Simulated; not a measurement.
The lutetium ion Lu2+, 69 electrons, occupied as [Xe] 4f14 6s1. Calculated with a radial shooting solver on a logarithmic mesh with Libxc functionals: scalar-relativistic Kohn-Sham, r2SCAN, spin-unpolarised, spherical densities, finite nucleus; meta-GGA in the generalised Kohn-Sham scheme; Fermi nuclear charge, rms radius 5.37 fm.

Local quantities along the radius. ELF = 1/(1 + alpha^2) is the electron localisation function; alpha = (tau - tau_W)/tau_unif compares the Pauli kinetic energy density with that of the uniform gas; 4 pi r^2 rho is in e/bohr; s = |grad rho|/(2 (3 pi^2)^(1/3) rho^(4/3)) is the reduced gradient; r v_xc is r times the local exchange-correlation potential (hartree bohr, multiplicative part alone). tau is taken from the large components.

r (bohr)	ELF	alpha	4 pi r^2 rho	s	r v_xc
0.001111	0.999	0.02394	7.558	0.8249	-0.1429
0.001294	0.999	0.02466	9.552	0.7687	-0.1554
0.001506	0.999	0.02562	12.02	0.7210	-0.1698
0.001754	0.999	0.02689	15.05	0.6811	-0.1863
0.002041	0.999	0.02853	18.73	0.6482	-0.2050
0.002358	0.999	0.03053	22.90	0.6230	-0.2250
0.002745	0.999	0.03323	28.11	0.6022	-0.2485
0.003195	0.999	0.03675	34.17	0.5870	-0.2745
0.00372	0.998	0.04136	41.12	0.5771	-0.3031
0.00433	0.998	0.04750	48.87	0.5725	-0.3342
0.005041	0.997	0.05579	57.27	0.5731	-0.3678
0.005869	0.996	0.06722	66.02	0.5789	-0.4036
0.006832	0.993	0.08335	74.70	0.5901	-0.4414
0.007954	0.989	0.1067	82.73	0.6069	-0.4811
0.00926	0.980	0.1414	89.43	0.6291	-0.5228
0.01078	0.964	0.1944	94.15	0.6559	-0.5665
0.01255	0.929	0.2772	96.34	0.6853	-0.6109
0.01461	0.858	0.4071	95.85	0.7121	-0.6463
0.01701	0.731	0.6063	93.09	0.7262	-0.6455
0.0198	0.560	0.8857	89.21	0.7105	-0.5946
0.02305	0.409	1.201	86.03	0.6464	-0.5739
0.02662	0.336	1.405	85.61	0.5385	-0.6316
0.03099	0.345	1.378	89.55	0.4073	-0.7029
0.03608	0.437	1.135	98.43	0.3114	-0.7581
0.042	0.576	0.8582	110.6	0.2797	-0.8991
0.04889	0.692	0.6674	122.4	0.3035	-0.9981
0.05692	0.742	0.5890	129.0	0.3605	-1.059
0.06627	0.717	0.6279	127.1	0.4293	-1.090
0.07714	0.604	0.8103	117.5	0.4824	-1.077
0.08981	0.436	1.137	105.4	0.4736	-1.019
0.1046	0.342	1.386	98.55	0.3706	-0.9962
0.1217	0.396	1.236	101.5	0.2457	-1.107
0.1417	0.560	0.8866	111.1	0.2130	-1.345
0.165	0.697	0.6586	117.1	0.2759	-1.480
0.192	0.727	0.6132	110.1	0.3899	-1.482
0.2236	0.614	0.7932	90.15	0.5113	-1.398
0.2603	0.366	1.317	68.20	0.5412	-1.171
0.3006	0.250	1.732	57.16	0.3676	-1.096
0.3499	0.376	1.287	59.10	0.1702	-1.370
0.4073	0.609	0.8005	66.45	0.1787	-1.626
0.4742	0.710	0.6394	67.56	0.2857	-1.746
0.5521	0.685	0.6784	58.35	0.4121	-1.677
0.6427	0.566	0.8753	43.66	0.5253	-1.550
0.7482	0.415	1.188	30.39	0.5833	-1.374
0.871	0.347	1.373	21.74	0.5571	-1.308
1.014	0.403	1.218	16.74	0.5211	-1.327
1.18	0.515	0.9709	13.10	0.5672	-1.329
1.374	0.572	0.8648	9.559	0.7073	-1.270
1.6	0.522	0.9574	6.178	0.9297	-1.129
1.863	0.355	1.349	3.512	1.220	-0.8505
2.168	0.162	2.271	1.839	1.495	-0.6405
2.524	0.081	3.373	0.9944	1.561	-0.6200
2.939	0.102	2.959	0.6125	1.490	-0.6662
3.394	0.285	1.584	0.4096	1.666	-0.8891
3.951	0.648	0.7364	0.2426	2.312	-0.6890
4.599	0.859	0.4055	0.1158	3.582	-0.4593
5.354	0.931	0.2719	0.04184	6.010	-0.2000
6.233	0.948	0.2345	0.01095	11.01	0.2942
7.257	0.928	0.2790	0.001993	22.34	1.059
8.448	0.828	0.4563	0.0002420	51.26	0.9183

On this mesh the ELF has minima near r = 0.027, 0.10, 0.30, 0.87, 2.5 bohr, which separate the shells, and maxima near 0.057 (0.74), 0.19 (0.73), 0.47 (0.71), 1.4 (0.57), 6.2 (0.95).

Self-consistent cycle (total energy in hartree, residual of the potential): 1: -14539.92310, 1e+01; 2: -14558.20422, 5e+00; 3: -14561.62459, 2e+00; 4: -14561.16996, 2e+00; 5: -14562.25800, 3e-01; 6: -14562.27617, 1e-01; 7: -14562.27983, 6e-02; 8: -14562.28054, 7e-03; 9: -14562.28055, 2e-03; 10: -14562.28055, 1e-03; 11: -14562.28055, 6e-05; 12: -14562.28055, 1e-05; 13: -14562.28055, 3e-06.

The run behind this took 0.14 s on one thread (processor not recorded).
